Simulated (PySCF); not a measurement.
Species: C5H9B.
Numbering: `[BH2:1][C@@H:2]1[CH2:3][C:4]12[CH2:5][CH2:6]2` (hydrogens: H7, H8 on B1; H9 on C2; H10, H11 on C3; H12, H13 on C5; H14, H15 on C6)

Cartesian coordinates in Å at the GFN2-xTB level; atoms count from 1:
```
atom  x, y, z in Å
B1     1.926   -0.192    1.004
C2     1.135    0.127   -0.273
C3     0.259    1.392   -0.353
C4    -0.371    0.079   -0.248
C5    -1.408   -0.704   -0.950
C6    -1.412   -0.586    0.561
H7     2.925   -0.798    0.945
H8     1.520    0.162    2.043
H9     1.555   -0.165   -1.232
H10    0.250    2.045    0.508
H11    0.240    1.913   -1.300
H12   -2.169   -0.175   -1.506
H13   -1.137   -1.655   -1.385
H14   -1.143   -1.457    1.140
H15   -2.176    0.023    1.023
```

A PySCF run (density fitting, gas phase, GFN2-xTB geometry) gave HOMO -9.86 eV, LUMO 0.70 eV, dipole 1.06 D and E = -220.604 Eh.

Task: Which of these levels was it?
A. PBE0/def2-SVPD
B. wB97X-D/pcSseg-1
C. PBE0/pcSseg-1
D. PBE0/6-311G**
E. KT3/IGLO-II

Result: B. It is wB97X-D/pcSseg-1. All candidates on this geometry:

| level and settings | kind | basis functions | SCF cycles | E (Eh) | HOMO (eV) | LUMO (eV) | dipole (D) |
| --- | --- | --- | --- | --- | --- | --- | --- |
| KT3/IGLO-II | GGA | 186 | 14 | -224.4961 | -6.76 | -2.06 | 1.24 |
| PBE0/def2-SVPD | global hybrid | 192 | 12 | -220.2854 | -8.02 | -1.22 | 1.18 |
| PBE0/pcSseg-1 | global hybrid | 147 | 12 | -220.4015 | -8.01 | -1.19 | 1.15 |
| PBE0/6-311G** | global hybrid | 162 | 12 | -220.4813 | -7.94 | -1.12 | 1.19 |
| wB97X-D/pcSseg-1, fitting basis def2-universal-jkfit | range-separated hybrid | 147 | 10 | -220.6045 | -9.86 | 0.70 | 1.06 |

The nearest other candidate, by the summed differences of HOMO and LUMO, is PBE0/6-311G**: its HOMO differs by +1.92 eV and its LUMO by -1.82 eV. wB97X-D ran without the empirical dispersion term, which would shift the total energy alone. Cycle counts include a coarse-grid stage where the run had one. All basis functions are spherical, in the Pople sets too. KT3 was designed for NMR shieldings or shifts; total energies of different functionals aren't comparable.

Wall times with 15 atoms in the input: PBE0/pcSseg-1 NMR shielding, 20 s; wB97X-D/pcSseg-1 NMR shielding, 22 s; PBE0/6-311G** indirect spin-spin coupling, 23 s; TDDFT PBE0/def2-SVPD, 24 s; KT3/IGLO-II indirect spin-spin coupling, 33 s. They ran on one thread of Intel Xeon Platinum 8259CL. The times give a sense of scale, and aren't a controlled comparison. The hosts were shared with other jobs, which can slow a run.
